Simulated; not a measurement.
Reactions of `CCSCF`.

Isolated molecules relaxed with PBE0-D4/def2-TZVP; ΔE leaves out vibrations. CCSD(T)/CBS is the MP2 limit (def2-TZVPP, def2-QZVPP) plus CCSD(T) − MP2 in def2-TZVPP, frozen cores. This one scheme is used for every species, atoms too. For atomizations the MP2-based limit and the directly extrapolated one differ by several kJ/mol either way, and by 10 to 25 for some Ge, Se and Sn compounds, so smaller differences from it don't rank the levels. No spin–orbit coupling; open shells (•) take unrestricted orbitals. Spin–orbit coupling would lower the free atoms: a little for C, F, S. One conformer a species, not always the lowest. Close contacts that the SMILES don't draw, and that count in the energies: Al···F 2.09 Å in `F[CH2][Al]1[CH2][CH2]1`.

**Question.** Order these by ΔE at CCSD(T)/CBS, lowest first. (Estimate.)
A. `CCSCF` + NH₃ → `CCSCN` + H–F
B. `CCSCF` → `CSCF` + `[CH2]` (triplet)
C. `CCSCF` + H₂S → `CCSCS` + H–F
D. `CCSCF` → `[CH]F` + `CCS`
E. `CCSCF` → 3 C• + F• + 7 H• + S•
F. `CCSCF` + `[CH2]1[CH2][AlH]1` → `F[CH2][Al]1[CH2][CH2]1` + `CCS`

**Answer.** C (-30.6 kJ/mol), A (-14.5 kJ/mol), F (-1.2 kJ/mol), D (+367.8 kJ/mol), B (+438.8 kJ/mol), E (+4480.7 kJ/mol).

Largest T1 diagnostic: 0.018, for `[CH]F`.

Wall times of runs on species here (2 to 14 atoms): PBE0-D4/def2-TZVPP single point (12 runs), 0.15 to 5.5 s each; PBE0-D4/def2-TZVP vibrational analysis (10 runs), 1.2 s to 2.3 min each. They ran on 2 to 4 threads of various AMD EPYC, Arm Neoverse and Intel Xeon processors (where recorded). Some hosts were shared, and the program was a development build.
